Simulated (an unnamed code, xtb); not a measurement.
PBE against PBE0 for C2H4OSi2, multiplicity 1. Each level is taken at its own relaxed geometries (xtb for GFN2-xTB; the unnamed code for the rest; where no basis is named, def2-TZVP; DFT functionals carry a dispersion term only where D3 is named).

The structure compared is the lowest at PBE0 among those that both levels reach and that pass the checks made (modes over 15 cm⁻¹, clear bonding, no singlet with degenerate open orbitals and, where defined, T1 under 0.022 for singlets or 0.03 for open shells and <S²> within 0.1 of the pure value). Its geometry at PBE0:

```xyz
9

C     -0.7253    -0.5817    -0.1919
Si     1.1233    -0.4462    -0.0134
O      1.2366     1.1664     0.3674
Si    -0.1611     2.0668     0.4637
C     -1.3248     0.6011     0.0331
H     -1.2857    -1.4809    -0.4438
H      1.6798    -1.2803     1.0828
H      1.8668    -0.7388    -1.2658
H     -2.4098     0.6937    -0.0320
```
Charge 0, spin multiplicity 1.

```tsv
quantity	GFN2-xTB	PBE	PBE0	PBE − PBE0
isomer reached from C=[SiH]OC#[SiH], which lost Si–H and formed C–H, C–Si (bonds: 3 C–H, 1 C–O, 3 C–Si, 1 H–Si, 1 O–Si) (C1) above C1=C[SiH2]O[Si]1 (Cs) (kcal/mol)	-	63.5	74.1	-10.7
c1oc[siH][siH]1 (C2) above C1=C[SiH2]O[Si]1 (Cs) (kcal/mol)	-	75.8	84.3	-8.5
O[SiH]1C2=C1[SiH2]2 (Cs) above C1=C[SiH2]O[Si]1 (Cs) (kcal/mol)	-	63.7	64.0	-0.3
isomer reached from O1[SiH2]C2=C1[SiH2]2, which formed Si–C (bonds: 1 C–C, 1 C–O, 4 C–Si, 4 H–Si, 1 O–Si) (Cs) above C1=C[SiH2]O[Si]1 (Cs) (kcal/mol)	-	70.6	72.1	-1.5
mean C–C bond (Å)	1.335	1.355	1.345	+0.010
mean C–H bond (Å)	1.084	1.098	1.090	+0.008
mean C–Si bond (Å)	1.905	1.903	1.891	+0.012
mean O–Si bond (Å)	1.644	1.684	1.663	+0.021
mean Si–H bond (Å)	1.459	1.496	1.486	+0.010
highest mode (cm⁻¹)	3026	3053	3146	-93
harmonic zero-point energy (kcal/mol)	32.79	32.80	34.06	-1.27
```

A dash: that level gave no like point that passes the checks.

From some starts the two end differently, for example:
- C[si]1[siH]c1=O: PBE gives lost C–Si (bonds: 3 C–H, 1 C–O, 2 C–Si, 1 H–Si, 1 Si–Si) (Cs minimum); PBE0 keeps the bonds of the start (Cs minimum, +71.8 kcal/mol above the structure compared).

Energy differences are electronic, without zero-point terms. The ab initio and DFT runs are restricted. Only some starts were tried; other isomers or loose complexes may lie lower. Modes are matched by rank, not by symmetry. 

PBE0 is itself an approximate functional, so these are differences between two approximations. Differences are taken before rounding.
Bonds are judged by distance (1.2 times the sum of covalent radii, 1.32 for bridging hydrogen, 1.5 where pieces are held stiffly; atoms across a flat four-ring of two O, N, S or halogen bridges, and doubly bridged s-block atoms, are not joined).
